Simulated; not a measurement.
**Nudged elastic band run: C$_{3}$H$_{9}$NOSi**

input.yaml

```yaml
crystal:
  periodic: [false, false, false]
  atoms:
    - { symbol: C, position_ang: [0.667212, -1.194648, 1.760917] }
    - { symbol: C, position_ang: [0.216822, 0.213827, 1.259837] }
    - { symbol: O, position_ang: [-0.154735, 1.08932, 2.072907] }
    - { symbol: Si, position_ang: [0.283692, 0.476377, -0.648668] }
    - { symbol: C, position_ang: [-0.91682, -0.700541, -1.46216] }
    - { symbol: "N", position_ang: [-0.109961, 2.129296, -1.149213] }
    - { symbol: H, position_ang: [1.699012, -1.397553, 1.4391] }
    - { symbol: H, position_ang: [0.022276, -1.973175, 1.328132] }
    - { symbol: H, position_ang: [0.614306, -1.254644, 2.855412] }
    - { symbol: H, position_ang: [1.638158, 0.203152, -1.076438] }
    - { symbol: H, position_ang: [-0.674387, -1.739914, -1.221627] }
    - { symbol: H, position_ang: [-0.885601, -0.591305, -2.550228] }
    - { symbol: H, position_ang: [-1.944371, -0.512759, -1.137235] }
    - { symbol: H, position_ang: [-1.036059, 2.40501, -0.744353] }
    - { symbol: H, position_ang: [0.558656, 2.796958, -0.696882] }
magnetization:
  spin_polarized: true
basis:
  gaussian: { orbitals: STO-3G }
hamiltonian:
  xc: pbe0
  dispersion: d4
neb:
  order_check: false
  images: 5
  f_tol: 0.05
  max_iterations: 43
  final_atoms:
    - { symbol: C, position_ang: [1.42169676, -0.50173921, 1.75790788] }
    - { symbol: C, position_ang: [0.23301125, -0.87029207, 0.85197814] }
    - { symbol: O, position_ang: [-1.07326305, -0.20780867, 1.20166463] }
    - { symbol: Si, position_ang: [-0.52483086, 0.24460982, -0.36142599] }
    - { symbol: C, position_ang: [-1.43503437, -0.35542589, -1.86807832] }
    - { symbol: "N", position_ang: [-0.08257599, 1.9346273, -0.5242808] }
    - { symbol: H, position_ang: [1.51978736, 0.58622968, 1.87162697] }
    - { symbol: H, position_ang: [2.35833844, -0.88760972, 1.33101735] }
    - { symbol: H, position_ang: [1.30662104, -0.93376087, 2.76281947] }
    - { symbol: H, position_ang: [0.14617374, -1.96658455, 0.74428134] }
    - { symbol: H, position_ang: [-1.72015659, -1.40614131, -1.75904327] }
    - { symbol: H, position_ang: [-0.82093396, -0.26740932, -2.76998525] }
    - { symbol: H, position_ang: [-2.34905695, 0.22484258, -2.03010571] }
    - { symbol: H, position_ang: [0.43345925, 2.11538373, -1.4141687] }
    - { symbol: H, position_ang: [0.56496393, 2.24047949, 0.23529325] }
  initial_path:
    images:
      - { positions_ang: [[0.667212, -1.194648, 1.760917], [0.216822, 0.213827, 1.259837], [-0.154735, 1.08932, 2.072907], [0.283692, 0.476377, -0.648668], [-0.91682, -0.700541, -1.46216], [-0.109961, 2.129296, -1.149213], [1.699012, -1.397553, 1.4391], [0.022276, -1.973175, 1.328132], [0.614306, -1.254644, 2.855412], [1.638158, 0.203152, -1.076438], [-0.674387, -1.739914, -1.221627], [-0.885601, -0.591305, -2.550228], [-1.944371, -0.512759, -1.137235], [-1.036059, 2.40501, -0.744353], [0.558656, 2.796958, -0.696882]] }
      - { positions_ang: [[0.74081297, -1.17669174, 1.73266729], [0.21389218, 0.19378608, 1.2176757], [-0.22032408, 1.06650424, 1.98562119], [0.29003329, 0.46944227, -0.6836476], [-0.94742508, -0.68375136, -1.51330502], [-0.09681657, 2.1205567, -1.14989533], [1.77407162, -1.30884867, 1.42529346], [0.13339989, -1.96776818, 1.30815958], [0.66501681, -1.19855817, 2.83674006], [1.44449597, 0.04948864, -0.67091799], [-0.71974408, -1.72639661, -1.27538518], [-0.91403095, -0.55563746, -2.58858163], [-1.9880151, -0.47766312, -1.17884797], [-0.99739276, 2.40177387, -0.69887311], [0.60022589, 2.74316452, -0.71720245]] }
      - { positions_ang: [[0.81441393, -1.15873548, 1.70441757], [0.21096237, 0.17374515, 1.1755144], [-0.28591316, 1.04368848, 1.89833538], [0.29637458, 0.46250754, -0.71862719], [-0.97803016, -0.66696172, -1.56445004], [-0.08367213, 2.1118174, -1.15057767], [1.84913123, -1.22014434, 1.41148692], [0.24452378, -1.96236136, 1.28818716], [0.71572762, -1.14247235, 2.81806811], [1.25083393, -0.10417472, -0.26539797], [-0.76510116, -1.71287922, -1.32914336], [-0.94246089, -0.51996992, -2.62693525], [-2.03165921, -0.44256724, -1.22046094], [-0.95872652, 2.39853773, -0.65339321], [0.64179579, 2.68937104, -0.7375229]] }
      - { positions_ang: [[0.8880149, -1.14077922, 1.67616786], [0.20803255, 0.15370423, 1.13335311], [-0.35150224, 1.02087272, 1.81104957], [0.30271588, 0.45557281, -0.75360679], [-1.00863524, -0.65017208, -1.61559505], [-0.0705277, 2.1030781, -1.15126], [1.92419085, -1.13144001, 1.39768038], [0.35564767, -1.95695454, 1.26821474], [0.76643843, -1.08638652, 2.79939617], [1.0571719, -0.25783808, 0.14012204], [-0.81045825, -1.69936184, -1.38290155], [-0.97089084, -0.48430238, -2.66528888], [-2.07530331, -0.40747135, -1.26207391], [-0.92006028, 2.3953016, -0.60791332], [0.68336568, 2.63557757, -0.75784336]] }
      - { positions_ang: [[1.06590885, -0.92776588, 1.70341453], [0.21635878, -0.18762787, 1.03956145], [-0.59208917, 0.61131226, 1.60792126], [0.02686696, 0.38525181, -0.62287986], [-1.15076829, -0.55192335, -1.69975614], [-0.07454379, 2.04692783, -0.94226693], [1.78938969, -0.55888345, 1.55566258], [1.02321126, -1.60050627, 1.28914894], [0.9464993, -1.03551131, 2.78720394], [0.75350585, -0.82742024, 0.34150847], [-1.11369103, -1.60162166, -1.50828212], [-0.92090521, -0.41200469, -2.70018767], [-2.16655453, -0.19670004, -1.51808451], [-0.4688871, 2.30199564, -0.87666511], [0.64389843, 2.50387821, -0.42679782]] }
      - { positions_ang: [[1.24380281, -0.71475254, 1.7306612], [0.22468501, -0.52895997, 0.9457698], [-0.83267611, 0.2017518, 1.40479294], [-0.24898195, 0.31493081, -0.49215293], [-1.29290133, -0.45367462, -1.78391723], [-0.07855989, 1.99077757, -0.73327386], [1.65458853, 0.01367312, 1.71364478], [1.69077485, -1.24405799, 1.31008315], [1.12656017, -0.98463609, 2.7750117], [0.4498398, -1.39700239, 0.54289491], [-1.41692381, -1.50388148, -1.63366269], [-0.87091959, -0.33970701, -2.73508646], [-2.25780574, 0.01407127, -1.77409511], [-0.01771393, 2.20868969, -1.14541691], [0.60443118, 2.37217885, -0.09575229]] }
      - { positions_ang: [[1.42169676, -0.50173921, 1.75790788], [0.23301125, -0.87029207, 0.85197814], [-1.07326305, -0.20780867, 1.20166463], [-0.52483086, 0.24460982, -0.36142599], [-1.43503437, -0.35542589, -1.86807832], [-0.08257599, 1.9346273, -0.5242808], [1.51978736, 0.58622968, 1.87162697], [2.35833844, -0.88760972, 1.33101735], [1.30662104, -0.93376087, 2.76281947], [0.14617374, -1.96658455, 0.74428134], [-1.72015659, -1.40614131, -1.75904327], [-0.82093396, -0.26740932, -2.76998525], [-2.34905695, 0.22484258, -2.03010571], [0.43345925, 2.11538373, -1.4141687], [0.56496393, 2.24047949, 0.23529325]] }
```

Launched with:

```bash
$ dft run input.yaml --threads 1 --pin off --max-ram 2048MiB --backend cpu --events-out ev --progress --plain --runs-dir out
```

Output, in part (warnings, iteration lines):

```
NEB end point (image 0): max|allowed force component| = 1.976e-2 eV/Å (the criterion of neb.relax_end_points is 1.000e-2)
WARN: NEB end point (image 6): max|allowed force component| = 6.612e-2 eV/Å (the criterion of neb.relax_end_points is 1.000e-2). That is over neb.f_tol: it is no minimum, so the barrier can be far off. Relax it first
NEB iter   1: max|band force component| = 1.926e2 eV/Å  barrier→ = 50.8210 eV  barrier← = 50.6415 eV  Δτ_max = 0.2000 Å  (301 SCF iters)
NEB iter   2: max|band force component| = 7.885e1 eV/Å  barrier→ = 27.6459 eV  barrier← = 27.4664 eV  Δτ_max = 0.2000 Å  (177 SCF iters)
NEB iter   3: max|band force component| = 4.165e1 eV/Å  barrier→ = 14.4028 eV  barrier← = 14.2233 eV  Δτ_max = 0.2000 Å  (179 SCF iters)
NEB iter   4: max|band force component| = 2.017e1 eV/Å  barrier→ = 8.0252 eV  barrier← = 7.8457 eV  Δτ_max = 0.2000 Å  (174 SCF iters)
NEB iter   5: max|band force component| = 1.034e1 eV/Å  barrier→ = 4.2530 eV  barrier← = 4.0735 eV  Δτ_max = 0.1998 Å  (185 SCF iters)
NEB iter   6: max|band force component| = 4.361e0 eV/Å  barrier→ = 3.0807 eV  barrier← = 2.9012 eV  Δτ_max = 0.2000 Å  (158 SCF iters)
NEB iter   7: max|band force component| = 2.534e0 eV/Å  barrier→ = 2.6357 eV  barrier← = 2.4562 eV  Δτ_max = 0.2000 Å  (158 SCF iters)
NEB iter   8: max|band force component| = 1.268e0 eV/Å  barrier→ = 1.7467 eV  barrier← = 1.5672 eV  Δτ_max = 0.2000 Å  (152 SCF iters)
NEB iter   9: max|band force component| = 1.308e0 eV/Å  barrier→ = 1.5090 eV  barrier← = 1.3295 eV  Δτ_max = 0.1001 Å  (144 SCF iters)
NEB iter  10: max|band force component| = 8.576e-1 eV/Å  barrier→ = 1.2463 eV  barrier← = 1.0668 eV  Δτ_max = 0.1006 Å  (149 SCF iters)
NEB iter  11: max|band force component| = 8.486e-1 eV/Å  barrier→ = 1.1120 eV  barrier← = 0.9325 eV  Δτ_max = 0.0502 Å  (147 SCF iters)
NEB iter  12: max|band force component| = 5.803e-1 eV/Å  barrier→ = 1.0567 eV  barrier← = 0.8772 eV  Δτ_max = 0.0500 Å  (149 SCF iters)
NEB iter  13: max|band force component| = 1.339e0 eV/Å  barrier→ = 0.9988 eV  barrier← = 0.8193 eV  CI = image 4  Δτ_max = 0.0999 Å  (152 SCF iters)
NEB iter  14: max|band force component| = 2.380e0 eV/Å  barrier→ = 1.1213 eV  barrier← = 0.9418 eV  CI = image 4  Δτ_max = 0.0999 Å  (152 SCF iters)
NEB iter  15: max|band force component| = 2.690e0 eV/Å  barrier→ = 1.1255 eV  barrier← = 0.9460 eV  CI = image 4  Δτ_max = 0.1976 Å  (150 SCF iters)
NEB iter  16: max|band force component| = 2.683e0 eV/Å  barrier→ = 1.3409 eV  barrier← = 1.1614 eV  CI = image 4  Δτ_max = 0.1980 Å  (146 SCF iters)
NEB iter  17: max|band force component| = 3.219e0 eV/Å  barrier→ = 1.4762 eV  barrier← = 1.2967 eV  CI = image 4  Δτ_max = 0.1998 Å  (146 SCF iters)
NEB iter  18: max|band force component| = 3.707e0 eV/Å  barrier→ = 1.6321 eV  barrier← = 1.4526 eV  CI = image 4  Δτ_max = 0.1997 Å  (145 SCF iters)
NEB iter  19: max|band force component| = 3.970e0 eV/Å  barrier→ = 1.8263 eV  barrier← = 1.6468 eV  CI = image 4  Δτ_max = 0.1973 Å  (146 SCF iters)
NEB iter  20: max|band force component| = 3.739e0 eV/Å  barrier→ = 2.4752 eV  barrier← = 2.2957 eV  CI = image 4  Δτ_max = 0.1979 Å  (153 SCF iters)
NEB iter  21: max|band force component| = 3.588e0 eV/Å  barrier→ = 2.5588 eV  barrier← = 2.3793 eV  CI = image 4  Δτ_max = 0.1977 Å  (148 SCF iters)
NEB iter  22: max|band force component| = 3.488e0 eV/Å  barrier→ = 2.5968 eV  barrier← = 2.4173 eV  CI = image 4  Δτ_max = 0.1975 Å  (140 SCF iters)
NEB iter  23: max|band force component| = 3.314e0 eV/Å  barrier→ = 2.6207 eV  barrier← = 2.4412 eV  CI = image 4  Δτ_max = 0.1976 Å  (149 SCF iters)
NEB iter  24: max|band force component| = 3.084e0 eV/Å  barrier→ = 2.7095 eV  barrier← = 2.5300 eV  CI = image 4  Δτ_max = 0.1982 Å  (150 SCF iters)
NEB iter  25: max|band force component| = 3.016e0 eV/Å  barrier→ = 2.7611 eV  barrier← = 2.5816 eV  CI = image 4  Δτ_max = 0.1982 Å  (152 SCF iters)
NEB iter  26: max|band force component| = 3.105e0 eV/Å  barrier→ = 2.9171 eV  barrier← = 2.7376 eV  CI = image 4  Δτ_max = 0.1996 Å  (203 SCF iters)
NEB iter  27: max|band force component| = 3.442e0 eV/Å  barrier→ = 3.7333 eV  barrier← = 3.5539 eV  CI = image 4  Δτ_max = 0.1978 Å  (173 SCF iters)
NEB iter  28: max|band force component| = 3.341e0 eV/Å  barrier→ = 3.8518 eV  barrier← = 3.6723 eV  CI = image 4  Δτ_max = 0.1995 Å  (166 SCF iters)
NEB iter  29: max|band force component| = 2.943e0 eV/Å  barrier→ = 3.6524 eV  barrier← = 3.4729 eV  CI = image 4  Δτ_max = 0.1989 Å  (158 SCF iters)
NEB iter  30: max|band force component| = 2.847e0 eV/Å  barrier→ = 3.3794 eV  barrier← = 3.1999 eV  CI = image 4  Δτ_max = 0.1993 Å  (157 SCF iters)
NEB iter  31: max|band force component| = 2.912e0 eV/Å  barrier→ = 3.1703 eV  barrier← = 2.9908 eV  CI = image 4  Δτ_max = 0.1980 Å  (155 SCF iters)
NEB iter  32: max|band force component| = 2.853e0 eV/Å  barrier→ = 3.1454 eV  barrier← = 2.9659 eV  CI = image 4  Δτ_max = 0.1999 Å  (159 SCF iters)
NEB iter  33: max|band force component| = 2.861e0 eV/Å  barrier→ = 3.0692 eV  barrier← = 2.8897 eV  CI = image 4  Δτ_max = 0.2000 Å  (156 SCF iters)
NEB iter  34: max|band force component| = 2.947e0 eV/Å  barrier→ = 3.0125 eV  barrier← = 2.8330 eV  CI = image 4  Δτ_max = 0.2000 Å  (158 SCF iters)
NEB iter  35: max|band force component| = 2.999e0 eV/Å  barrier→ = 2.9999 eV  barrier← = 2.8204 eV  CI = image 4  Δτ_max = 0.2000 Å  (162 SCF iters)
NEB iter  36: max|band force component| = 3.006e0 eV/Å  barrier→ = 2.9900 eV  barrier← = 2.8105 eV  CI = image 4  Δτ_max = 0.2000 Å  (158 SCF iters)
NEB iter  37: max|band force component| = 3.072e0 eV/Å  barrier→ = 2.9758 eV  barrier← = 2.7963 eV  CI = image 4  Δτ_max = 0.2000 Å  (154 SCF iters)
NEB iter  38: max|band force component| = 3.659e0 eV/Å  barrier→ = 3.0919 eV  barrier← = 2.9124 eV  CI = image 4  Δτ_max = 0.2000 Å  (157 SCF iters)
NEB iter  39: max|band force component| = 3.739e0 eV/Å  barrier→ = 3.0912 eV  barrier← = 2.9117 eV  CI = image 4  Δτ_max = 0.2000 Å  (157 SCF iters)
NEB iter  40: max|band force component| = 3.625e0 eV/Å  barrier→ = 3.0760 eV  barrier← = 2.8965 eV  CI = image 4  Δτ_max = 0.2000 Å  (164 SCF iters)
NEB iter  41: max|band force component| = 3.381e0 eV/Å  barrier→ = 3.0144 eV  barrier← = 2.8349 eV  CI = image 4  Δτ_max = 0.2000 Å  (166 SCF iters)
NEB iter  42: max|band force component| = 3.081e0 eV/Å  barrier→ = 2.9386 eV  barrier← = 2.7591 eV  CI = image 4  Δτ_max = 0.2000 Å  (169 SCF iters)
NEB iter  43: max|band force component| = 2.719e0 eV/Å  barrier→ = 2.8623 eV  barrier← = 2.6828 eV  CI = image 4  Δτ_max = 0.2000 Å  (213 SCF iters)
Error: NEB band did not converge after 43 iterations: max|band force component| = 2.72e0 eV/Å (threshold 5.0e-2); raise `neb.max_iterations` in a new run, which can start from the last band evaluated (`neb.initial_path`, with `crystal.atoms` and `neb.final_atoms` set to its first and last images), …
```

It did not converge within its limit. The band didn't meet its force threshold, so its energies are provisional: the largest band force was still 2.72 eV/Å, and over the last iterations the top moved between 2.86 and 3.01 eV. Neighbouring images lie up to 3.8 Å apart, so the band is torn or far too coarse. The end points aren't both relaxed to the band's threshold either. The orbitals stay closed-shell, which can raise the energy where a bond breaks towards radicals; this wasn't checked here. Limits of this set-up: minimal basis.

Final band (atoms are numbered from 1 in the order of the input):

```json
{"image": "0", "path coordinate (Å)": "0.00", "energy (kJ/mol)": "0.0", "Si4–H10 (Å)": "1.45", "C2–H10 (Å)": "2.73", "O3–Si4 (Å)": "2.82"}
{"image": "1", "path coordinate (Å)": "3.56", "energy (kJ/mol)": "2.6", "Si4–H10 (Å)": "1.45", "C2–H10 (Å)": "2.74", "O3–Si4 (Å)": "2.82"}
{"image": "2", "path coordinate (Å)": "7.13", "energy (kJ/mol)": "5.9", "Si4–H10 (Å)": "1.45", "C2–H10 (Å)": "2.73", "O3–Si4 (Å)": "2.81"}
{"image": "3", "path coordinate (Å)": "10.69", "energy (kJ/mol)": "5.7", "Si4–H10 (Å)": "1.45", "C2–H10 (Å)": "2.73", "O3–Si4 (Å)": "2.81"}
{"image": "4", "path coordinate (Å)": "14.26", "energy (kJ/mol)": "276.2", "Si4–H10 (Å)": "2.49", "C2–H10 (Å)": "1.22", "O3–Si4 (Å)": "2.88"}
{"image": "5", "path coordinate (Å)": "18.02", "energy (kJ/mol)": "43.4", "Si4–H10 (Å)": "2.56", "C2–H10 (Å)": "1.10", "O3–Si4 (Å)": "1.73"}
{"image": "6", "path coordinate (Å)": "21.71", "energy (kJ/mol)": "17.3", "Si4–H10 (Å)": "2.56", "C2–H10 (Å)": "1.10", "O3–Si4 (Å)": "1.72"}
```

The run took 14 min on 1 thread of Intel(R) Xeon(R) 6975P-C (Granite Rapids), on a shared host, peak memory 0.2 GiB.
